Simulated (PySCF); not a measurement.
C2H4BFO2, SMILES O[C@@H]1COB1F. The structure is a stationary point at PBE-D3(BJ)/def2-SVP. The structure was generated by enumeration; whether it is a known compound was not checked. Other conformers were not sampled.

Problem. Give the equilibrium geometry at PBE-D3(BJ)/def2-SVP (PySCF confirms it by a frequency run) as Cartesian coordinates in Å. (Estimate from the structure and the level; the computed values follow.)

Solution. One answer among several that fit: 
```xyz
10

O      1.6647    -1.1653    -0.0447
C      0.3739    -0.7623     0.3501
C     -0.8380    -0.9852    -0.6086
O     -1.3120     0.4079    -0.4991
B     -0.2114     0.7262     0.2542
F      0.1118     1.9508     0.6553
H      2.0099    -0.5108    -0.6769
H      0.1694    -1.2319     1.3369
H     -0.5333    -1.2144    -1.6507
H     -1.6315    -1.6865    -0.2772
```
Charge 0, spin multiplicity 1.
